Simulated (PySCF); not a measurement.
Series: strange bonding at carbon and silicon. Gas-phase values, no solvent. Each species was relaxed from one start; no search for lower structures was made at this level. The disilyne relaxed to a folded form whose silyl groups lean over the central Si–Si bond, not to the usual trans-bent form, so its SMILES shows only the connections as drawn. Strings in code marks are SMILES. All members: neutral, multiplicity 1. Level: ωB97X-D3(BJ)/def2-SVP // B3LYP-D3(BJ)/def2-SVP (PySCF). Delta-SCF ions had no search for a lower state.  The removal energy is E(N − 1 electrons) − E(N electrons) at the parent's geometry; ε(HOMO) is measured against the vacuum level.

```json
[
 {"species": "diboryne with two imidazolylidenes `[B-](#[B-]c1[nH]cc[nH+]1)c1[nH]cc[nH+]1`", "−ε(HOMO) (eV)": "5.24", "vertical ionisation energy (Delta-SCF) (eV)": "4.69"},
 {"species": "disilyne with silyl groups `[SiH3][Si]#[Si][SiH3]`", "−ε(HOMO) (eV)": "8.37", "vertical ionisation energy (Delta-SCF) (eV)": "8.15"},
 {"species": "pentasila[1.1.1]propellane `[SiH2]1[Si]23[SiH2][Si]12[SiH2]3`", "−ε(HOMO) (eV)": "9.04", "vertical ionisation energy (Delta-SCF) (eV)": "8.77"},
 {"species": "[1.1.1]propellane `C1C23CC12C3`", "−ε(HOMO) (eV)": "9.79", "vertical ionisation energy (Delta-SCF) (eV)": "withheld"},
 {"species": "twistane `C1CC2CC3CCC2CC13`", "−ε(HOMO) (eV)": "9.98", "vertical ionisation energy (Delta-SCF) (eV)": "9.71"}
]
```

Task: Fit vertical ionisation energy (Delta-SCF) = a + b·x to the 4 complete rows by least squares, with x = −ε(HOMO) in eV. Give a, b and the rms residual, and predict the withheld value.

Result: Means of the 4 rows: x̄ = 8.1575, ȳ = 7.83 eV. Σ(x − x̄)² = 12.657 and Σ(x − x̄)(y − ȳ) = 13.485, so b = 1.065 and a = ȳ − b·x̄ = -0.858 eV. The rms residual is 0.058 eV. At x = 9.79 the line gives 9.57 eV. The run for [1.1.1]propellane `C1C23CC12C3` gave 9.73 eV, so the line is off by 0.16 eV, more than twice the rms residual.

Codes: PySCF.
